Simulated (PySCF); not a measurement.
BH2Cl, SMILES BCl.

Coordinates come from a B3LYP-D3(BJ)/def2-TZVP optimisation.

Level of theory: PySCF with TDA-B3LYP/def2-TZVPD.

Vertical excitations.  State labels are in the subgroup C2v.

Computed lowest excited states:
```json
[
 {"state": "S1", "symmetry": "A2", "energy (eV)": "4.92", "λ (nm)": "252", "f": "0.000", "main pairs": "HOMO→LUMO 100 %"},
 {"state": "S2", "symmetry": "A1", "energy (eV)": "7.32", "λ (nm)": "169", "f": "0.136", "main pairs": "HOMO−1→LUMO 93 %"},
 {"state": "S3", "symmetry": "B1", "energy (eV)": "7.50", "λ (nm)": "165", "f": "0.007", "main pairs": "HOMO−2→LUMO 99 %"},
 {"state": "S4", "symmetry": "A2", "energy (eV)": "7.55", "λ (nm)": "164", "f": "0.000", "main pairs": "HOMO−3→LUMO 100 %"},
 {"state": "S5", "symmetry": "B2", "energy (eV)": "7.64", "λ (nm)": "162", "f": "0.006", "main pairs": "HOMO→LUMO+1 98 %"},
 {"state": "S6", "symmetry": "B2", "energy (eV)": "8.17", "λ (nm)": "152", "f": "0.036", "main pairs": "HOMO→LUMO+2 98 %"},
 {"state": "S7", "symmetry": "A1", "energy (eV)": "8.67", "λ (nm)": "143", "f": "0.051", "main pairs": "HOMO→LUMO+3 99 %"},
 {"state": "S8", "symmetry": "A2", "energy (eV)": "8.79", "λ (nm)": "141", "f": "0.000", "main pairs": "HOMO→LUMO+4 100 %"},
 {"state": "S9", "symmetry": "B1", "energy (eV)": "9.08", "λ (nm)": "137", "f": "0.096", "main pairs": "HOMO−1→LUMO+1 97 %"},
 {"state": "S10", "symmetry": "B2", "energy (eV)": "9.36", "λ (nm)": "132", "f": "0.000", "main pairs": "HOMO→LUMO+5 98 %"},
 {"state": "T1", "symmetry": "A2", "energy (eV)": "4.53", "λ (nm)": "274", "f": "0", "main pairs": "HOMO→LUMO 98 %"},
 {"state": "T2", "symmetry": "A1", "energy (eV)": "5.80", "λ (nm)": "214", "f": "0", "main pairs": "HOMO−1→LUMO 99 %"},
 {"state": "T3", "symmetry": "B1", "energy (eV)": "6.75", "λ (nm)": "184", "f": "0", "main pairs": "HOMO−2→LUMO 98 %"},
 {"state": "T4", "symmetry": "A2", "energy (eV)": "6.99", "λ (nm)": "177", "f": "0", "main pairs": "HOMO−3→LUMO 97 %"}
]
```
Triplets are in the Tamm–Dancoff approximation.
